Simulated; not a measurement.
Results of a calculation; reference values are marked as such.
How relativity changes the ionisation of the nobelium ion No50+ ([Kr] 4d10 4f6) to No51+ ([Kr] 4d10 4f5). Spin-unpolarised spherical Kohn-Sham, PBEsol, point nucleus unless stated (finite: rms radius 5.8989 fm), a radial shooting solver on a logarithmic mesh with Libxc functionals. A level marked "c x" has the speed of light scaled by that factor and shares open shells by 2j + 1; other Dirac levels either fill j = l - 1/2 first or share by 2j + 1.

level                               E(No50+) (hartree)  E(No51+) (hartree)  IE (eV)   HOMO  <r> HOMO (bohr)
non-rel.                                   -31162.1236         -31060.0516   2777.5     4f           0.2616
scalar-rel.                                -34937.5780         -34836.6445   2746.5     4f           0.2629
scalar-rel., finite nucleus                -34886.9156         -34785.9768   2746.7     4f           0.2629
Dirac, 2j+1 shares                         -35154.8277         -35053.9842   2744.1  4f7/2           0.2649
Dirac, low j first                         -35158.2221         -35056.8697   2757.9  4f5/2           0.2611
Dirac, 2j+1 shares, finite nucleus         -35102.6707         -35001.8209   2744.3  4f7/2           0.2648
Dirac, c x 1.5                             -32602.8230         -32501.2541   2763.8  4f7/2           0.2629
Dirac, c x 100                             -31162.4099         -31060.3380   2777.5  4f7/2           0.2616

NIST Atomic Spectra Database: 2680 eV (theoretical). The relativistic part of the total energy of No50+ is -3941 hartree (Dirac, 2j+1 shares, finite nucleus), 13 % of the non-relativistic value. Spin polarisation and multiplet splitting of open shells are left out at every level.

Beside tabulated values, note that relativity, absent from the non-relativistic runs, is large for the heavy elements, and spin-unpolarised runs miss the spin-polarisation part of the exchange energy of open shells, and scalar-relativistic runs lack spin-orbit coupling.

Timing: 16 timed runs behind this took 0.11 to 0.18 s of wall time each (median 0.17 s), on one thread (processor not recorded).
